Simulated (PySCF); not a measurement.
SMILES O[C](CC(C)C)C, doublet (GFN2-xTB optimised geometry):

```
20

C     -1.517     0.179    -2.618
C     -1.454    -0.544    -1.322
O     -2.235    -1.673    -1.144
C     -0.937     0.080    -0.079
C      0.607     0.092     0.000
C      1.063     0.842     1.247
C      1.147    -1.334     0.000
H     -0.720     0.915    -2.669
H     -2.471     0.710    -2.753
H     -1.407    -0.508    -3.462
H     -2.576    -1.960    -1.998
H     -1.327    -0.482     0.771
H     -1.285     1.117    -0.001
H      0.992     0.613    -0.884
H      2.150     0.860     1.305
H      0.681     0.355     2.142
H      0.704     1.868     1.235
H      0.798    -1.867    -0.881
H      2.235    -1.334     0.000
H      0.801    -1.868     0.882
```

Calculation: unrestricted PBE0/def2-SVP (PySCF).

Question: What are the frontier orbital energies (α orbitals alone; a β orbital can be the lowest empty one) and the dipole moment?

Answer: HOMO-2 -9.03 eV, HOMO-1 -8.93 eV, HOMO -4.12 eV, LUMO 1.46 eV, LUMO+1 2.27 eV; dipole moment 1.55 D.

On the same geometry unrestricted PBE/def2-SVP in PySCF 2.14.0 gives HOMO-2 -7.55 eV, HOMO-1 -7.46 eV, HOMO -2.68 eV, LUMO 0.55 eV, LUMO+1 1.37 eV; dipole moment 1.49 D.

Meta-Löwdin charges at PBE0/def2-SVP: C1 -0.32, C2 0.13, O3 -0.45, C4 -0.19, C5 -0.03, C6 -0.30, C7 -0.30, H8 0.11, H9 0.09, H10 0.10, H11 0.32, H12 0.10, H13 0.09, H14 0.08, H15 0.10, H16 0.09, H17 0.09, H18 0.10, H19 0.09, H20 0.09.
